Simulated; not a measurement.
Basis-set series for C3HF9O3Si (`FC(F)(F)O[SiH](OC(F)(F)F)OC(F)(F)F`). Charge 0, multiplicity 1. The geometry is a stationary point of PBE0-D4/def2-TZVP. It is one conformer, not always the lowest.

```xyz
17

F    -2.324    2.685    0.134
C    -1.209    2.273    0.721
F    -0.495    3.336    1.053
F    -1.552    1.633    1.850
O    -0.509    1.478   -0.101
Si   -0.175   -0.120    0.043
O     0.976   -0.233    1.205
C     1.499   -1.328    1.774
F     1.062   -2.448    1.178
F     1.164   -1.394    3.056
F     2.819   -1.306    1.689
O     0.562   -0.550   -1.357
C     0.028   -0.728   -2.573
F     0.661    0.013   -3.469
F     0.120   -1.998   -2.942
F    -1.270   -0.387   -2.596
H    -1.359   -0.926    0.334
```

```tsv
functional	basis	functions	energy (Eh)	HOMO (eV)	LUMO (eV)
PBE0-D4	def2-TZVPP	521	-1528.11964	-10.86	0.65
PBE0-D4	def2-QZVPP	955	-1528.19238	-10.89	0.42
ωB97M-V	def2-TZVPP	521	-1529.14803	-13.23	2.46
ωB97M-V	def2-QZVPP	955	-1529.21576	-13.26	1.93
```

(1) Give the rows for def2-SVP. (An estimate is asked.)

## Answers

(1) The program gave:
| functional | basis | functions | energy (Eh) | HOMO (eV) | LUMO (eV) |
| --- | --- | --- | --- | --- | --- |
| PBE0-D4 | def2-SVP | 233 | -1526.51910 | -10.83 | 1.12 |
| ωB97M-V | def2-SVP | 233 | -1527.52192 | -13.16 | 3.18 |

Positive LUMOs are unbound and depend on the basis.

Wall-clock times of runs on this molecule (17 atoms): PBE0-D4/def2-TZVPP single point, 2.1 s; B97M-V/def2-TZVPP single point, 2.6 s; wB97M-V/def2-QZVPP single point, 4.9 s; PBE0-D4/def2-TZVP relaxation, 44 s. They ran on one NVIDIA H100 GPU, with 10 threads of AMD EPYC 7R13. The hosts were shared, so the times are rough. The program was a development build.
